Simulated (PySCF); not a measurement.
Isomers of C7H13FO2. Level of theory: PySCF 2.14.0, PBE0-D3(BJ)/def2-SVP geometry optimisation, gas phase. Energies are electronic, without zero-point or thermal terms, for one conformer each. No frequencies were run at this level. Point groups hold within 0.08 Å.

Task: Rank from lowest to highest electronic energy at this level (kcal/mol).
A. `[CH3:1][O:2][CH:3]([O:4][CH3:5])/[C:6]([CH3:7])=[C:8](/[CH3:9])[F:10]` with C1–O2–C3–O4 -165°, O2–C3–O4–C5 64°, O2–C3–C6–C7 66°
B. `[CH3:1][CH2:2][O:3]/[C:4]([O:5][CH3:6])=[C:7](/[CH3:8])[CH2:9][F:10]` with C1–C2–O3–C4 -85°, C2–O3–C4–O5 -69°, O3–C4–O5–C6 -45°, C4–C7–C9–F10 -107°
C. `[CH3:1][CH2:2][CH2:3][C@@H:4]1[O:5][CH2:6][CH2:7][O:8][C@H:9]1[F:10]` with C1–C2–C3–C4 177°, C2–C3–C4–O5 -63°, C3–C4–O5–C6 179°, C4–O5–C6–C7 58°, O5–C6–C7–O8 -56°, C6–C7–O8–C9 57°
D. `[CH3:1][CH2:2][O:3][C@@H:4]1[CH2:5][C@@H:6]1[C@H:7]([F:8])[O:9][CH3:10]` with C1–C2–O3–C4 -178°, C2–O3–C4–C5 158°, C5–C6–C7–F8 -155°, C6–C7–O9–C10 -173°

Result: C (0.0), B (21.3), A (23.3), D (24.8).

As drawn, the highest has a three-membered ring, which the lowest lacks. Neighbours under 2.5 kcal/mol apart (CCO/C(OC)=C(/C)CF and COC(OC)/C(C)=C(/C)F; COC(OC)/C(C)=C(/C)F and CCO[C@@H]1C[C@@H]1[C@H](F)OC) can change places with a better method, another conformer or zero-point energy.

```json
{"SMILES": "CCC[C@@H]1OCCO[C@H]1F", "E (Eh)": "-523.90017", "E rel (kcal/mol)": "0.0", "dipole (D)": "1.93", "point group": "C1", "A, B, C (MHz)": "2272, 813.3, 630.2"}
{"SMILES": "CCO/C(OC)=C(/C)CF", "E (Eh)": "-523.86625", "E rel (kcal/mol)": "21.3", "dipole (D)": "2.61", "point group": "C1", "A, B, C (MHz)": "1505, 1127, 719.7"}
{"SMILES": "COC(OC)/C(C)=C(/C)F", "E (Eh)": "-523.86312", "E rel (kcal/mol)": "23.3", "dipole (D)": "1.08", "point group": "C1", "A, B, C (MHz)": "1801, 869.7, 801.1"}
{"SMILES": "CCO[C@@H]1C[C@@H]1[C@H](F)OC", "E (Eh)": "-523.86070", "E rel (kcal/mol)": "24.8", "dipole (D)": "0.41", "point group": "C1", "A, B, C (MHz)": "1945, 822.4, 664.1"}
```

Task: How do the relative energies change in single points at PBE0/pcSseg-1 (no added dispersion term) on the same geometries?

Result: 
| SMILES | PBE0-D3(BJ)/def2-SVP (kcal/mol) | PBE0/pcSseg-1 (kcal/mol) | shift |
| --- | --- | --- | --- |
| CCC[C@@H]1OCCO[C@H]1F | 0.0 | 0.0 | 0.0 |
| CCO/C(OC)=C(/C)CF | 21.3 | 19.8 | -1.5 |
| COC(OC)/C(C)=C(/C)F | 23.3 | 21.7 | -1.6 |
| CCO[C@@H]1C[C@@H]1[C@H](F)OC | 24.8 | 23.6 | -1.2 |

Each column counts from its own lowest isomer. The order is unchanged; the largest shift is 1.6 kcal/mol.

Task: As an exercise, what shares would exp(−E/RT) give at 2000 K from these electronic energies alone (no entropy, no degeneracies)?

Result: RT = 3.974 kcal/mol: CCC[C@@H]1OCCO[C@H]1F 99.1 %, CCO/C(OC)=C(/C)CF 0.5 %, COC(OC)/C(C)=C(/C)F 0.3 %, CCO[C@@H]1C[C@@H]1[C@H](F)OC 0.2 %.

Wall time of the runs with 23 atoms in the input: PBE0/pcSseg-1 NMR shielding (4 runs), 51 to 89 s each; PBE0-D3(BJ)/def2-SVP geometry optimisation (4 runs), 3.2 to 5.5 min each. They ran on one thread of Arm Neoverse V1 or Arm Neoverse V2. The times give a sense of scale, and aren't a controlled comparison. The hosts were shared, so the times are rough.
